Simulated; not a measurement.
Reactions of `[SiH3][CH2][SbH2]`.

Gas-phase electronic energies from the program, PBE0-D4/def2-TZVP geometries. CCSD(T)/CBS is the MP2 limit (def2-TZVPP, def2-QZVPP) plus CCSD(T) − MP2 in def2-TZVPP, frozen cores. This one scheme is used for every species. Functionals use def2-TZVPP. def2 core potentials past Kr. For Sb, Sc outer-core shells are correlated without core-valence functions, which leaves a few kJ/mol of doubt a bond. Scalar relativity is left out up to krypton. One conformer a species, not always the lowest.

```
                                                                            reaction  B2PLYP (kcal/mol)  ωB97M-V (kcal/mol)  ωB97X-V (kcal/mol)  r2SCAN-D4 (kcal/mol)  CCSD(T)/CBS(def2) (kcal/mol)
                `[SiH3][CH2][SbH2]` + `C[SiH2]O` → `C[SiH](O)[SiH3]` + `[CH3][SbH2]`                2.4                 3.3                 1.7                   1.2                           3.1
                   `[SiH3][CH2][SbH2]` + `O=C(O)O` → `O=C(O)O[SiH3]` + `[CH3][SbH2]`              -19.4               -18.1               -18.4                 -17.8                         -18.0
                               `[SiH3][CH2][SbH2]` + `OCS` → `OCSC[SiH3]` + `[SbH3]`                3.7                 2.9                 2.6                   2.3                           4.9
               `[SiH3][CH2][SbH2]` + `NCOC[SiH3]` → `NC[O][SbH2]` + `[SiH3]CC[SiH3]`              -14.8               -14.8               -14.9                 -15.5                         -14.9
`[SiH3][CH2][SbH2]` + `[OH][Sc]([F])[Cl]` → `[F][Sc]([Cl])[O][SiH3]` + `[CH3][SbH2]`              -26.2               -24.0               -24.4                 -24.6                         -24.9
                   `[SiH3][CH2][SbH2]` + `F[SiH2]CS` → `SC[SiH2][SbH2]` + `FC[SiH3]`               46.5                46.1                44.8                  44.9                          47.9
                               `[SiH3][CH2][SbH2]` + NH₃ → `[NH2][SbH2]` + `C[SiH3]`                0.0                 0.9                 0.2                   0.7                           2.5
```

Largest T1 diagnostic: 0.016, for `[OH][Sc]([F])[Cl]`.

Wall-clock times of runs on species here (4 to 14 atoms): PBE0-D4/def2-TZVPP single point (20 runs), 0.35 to 5.5 s each on 2 to 4 threads; B97M-V/def2-TZVPP single point (17 runs), 1.2 to 75 s each on 2 to 4 threads; MP2/def2-QZVPP single point (16 runs), 5 to 40 s each on 2 to 4 threads, plus one NVIDIA H100 GPU for one of the runs; PBE0-D4/def2-TZVP vibrational analysis (17 runs), 3.5 s to 3.2 min each on 2 to 4 threads, plus one NVIDIA H100 GPU for one of the runs. They ran on various AMD EPYC, Arm Neoverse and Intel Xeon processors (where recorded). Some hosts and some GPUs were shared, so the times are rough. The program was a development build.
